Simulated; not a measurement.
Og112+, configuration [He] 2s2 2p2 (not the ground configuration).

Calculated with a radial shooting solver on a logarithmic mesh with Libxc functionals: scalar-relativistic Kohn-Sham, r2SCAN, spin-polarised, spherical densities, finite nucleus; open shells are filled with parallel spins first (spin-orbit coupling, left out, can overturn this in heavy ions); meta-GGA in the generalised Kohn-Sham scheme; Fermi nuclear charge, rms radius 6.14 fm (estimated from 0.836 A^(1/3) + 0.57 fm).

Energy parts (eV):
total: -719367.88
kinetic: 1220023.40
electron-nucleus: -1953395.30
Hartree: 19246.37
exchange-correlation: -5242.35

Orbitals (lengths in bohr, moments of r in powers of bohr; r(90%) holds 90 % of the orbital's charge):
orbital,occ.,eigenvalue (eV),<r^2>,r(90%)
1s up,1,-240002.3,0.0001147,0.0170
1s down,1,-239913.1,0.0001146,0.0170
2s up,1,-62193.95,0.001592,0.0577
2s down,1,-62015.11,0.001595,0.0577
2p up,2,-48949.36,0.001726,0.0616
2p down,0,-48762.93,0.001731,0.0617
3s up,0,-25193.39,0.009332,0.133
3s down,0,-25055.33,0.009299,0.132
3p up,0,-21357.10,0.01106,0.145
3p down,0,-21192.62,0.01103,0.145

The highest occupied level is 2p up at -48949 eV. The spin density at the nucleus is -10224 e/bohr^3 (1s -22401, 2s 12177). The density falls to 0.001 e/bohr^3 at r = 0.18 bohr. Spin moment in Bohr magnetons: 2. Summed over all electrons, <r^2> = 0.006869 bohr^2, which gives a Langevin (diamagnetic) susceptibility term of -0.00544 x 10^-6 cm^3/mol. The electron density at the nucleus is 6.881e+07 e/bohr^3 (large components only).

The run behind this took 0.07 s (wall time) on one thread (processor not recorded).
